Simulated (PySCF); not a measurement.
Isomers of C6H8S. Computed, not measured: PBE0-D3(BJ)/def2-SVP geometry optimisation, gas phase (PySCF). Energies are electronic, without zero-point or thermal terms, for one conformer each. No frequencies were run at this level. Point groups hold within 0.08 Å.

Task: Order them by energy at this level, lowest first, and give relative energies in kcal/mol.
A. `[CH2:1]=[CH:2][C:3](=[CH2:4])[C:5]([CH3:6])=[S:7]` with C1–C2–C3–C4 176°, C2–C3–C5–C6 127°
B. `[CH2:1]=[CH:2][S:3][CH2:4][C:5]#[C:6][CH3:7]` with C1–C2–S3–C4 157°, C2–S3–C4–C5 59°
C. `[CH3:1][CH2:2][c:3]1[cH:4][cH:5][cH:6][s:7]1` with C1–C2–C3–C4 107°

Result: C (0.0), A (40.5), B (60.9).

As drawn, the lowest has an aromatic ring, which the highest lacks; the highest has a C≡C bond and a C=C bond outside aromatic rings, which the lowest lacks.

```csv
SMILES,E (Eh),E rel (kcal/mol),dipole (D),point group,"A, B, C (MHz)"
CCc1cccs1,-630.94088,0.0,0.63,C1,"4451, 1717, 1354"
C=CC(=C)C(C)=S,-630.87635,40.5,2.47,C1,"2567, 1985, 1350"
C=CSCC#CC,-630.84380,60.9,1.91,C1,"3844, 1055, 871.3"
```

Run times: 3 timed runs behind this (PBE0-D3(BJ)/def2-SVP geometry optimisation; inputs of 15 atoms) needed 48 s to 2.4 min of wall time each, on one thread (processor not recorded).
